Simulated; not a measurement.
Someone meant to run PBE0/6-31G on CH6AlOSi (SMILES [CH3][Al][O][SiH3]), doublet, geometry from GFN2-xTB (such geometries of metal compounds can be far from the true shape) (the spin is typed, not shown lowest).

The input:
Input:
```yaml
crystal:
  periodic: [false, false, false]
  atoms:
    - {symbol: Al, position_ang: [-0.47071642, -0.07925757, 1.20689107]}
    - {symbol: C, position_ang: [-1.66410251, 1.47606259, 1.74381423]}
    - {symbol: H, position_ang: [-2.00164215, 1.33203176, 2.77333186]}
    - {symbol: H, position_ang: [-2.55433252, 1.55849949, 1.11438695]}
    - {symbol: H, position_ang: [-1.14545289, 2.43761013, 1.69916751]}
    - {symbol: O, position_ang: [0.33501410, -0.36419206, -0.24921911]}
    - {symbol: Si, position_ang: [1.09080080, -0.59200358, -1.68471456]}
    - {symbol: H, position_ang: [0.11964178, -1.23085104, -2.57297953]}
    - {symbol: H, position_ang: [2.24456375, -1.45129890, -1.41839558]}
    - {symbol: H, position_ang: [1.48982672, 0.72956811, -2.16822375]}
basis:
  gaussian:
    orbitals: 6-31G
hamiltonian:
  xc: pbe0
magnetization: {spin_polarized: true, initial_magnetization: 2}
```

Output, abridged:

```
Error: a molecule whose nuclei and cores have a total charge of 47 cannot have a net charge of 0 together with 2 unpaired electrons
```

Q: Find the mistake and give the fix.

A: initial_magnetization was given the multiplicity, not the unpaired electrons. The program stops before any SCF cycle: `Error: a molecule whose nuclei and cores have a total charge of 47 cannot have a net charge of 0 together with 2 unpaired electrons`. Mend: 1.
```diff
   xc: pbe0
-magnetization: {spin_polarized: true, initial_magnetization: 2}
+magnetization: {spin_polarized: true, initial_magnetization: 1}
```
The mended run converges to -648.41142 Eh.
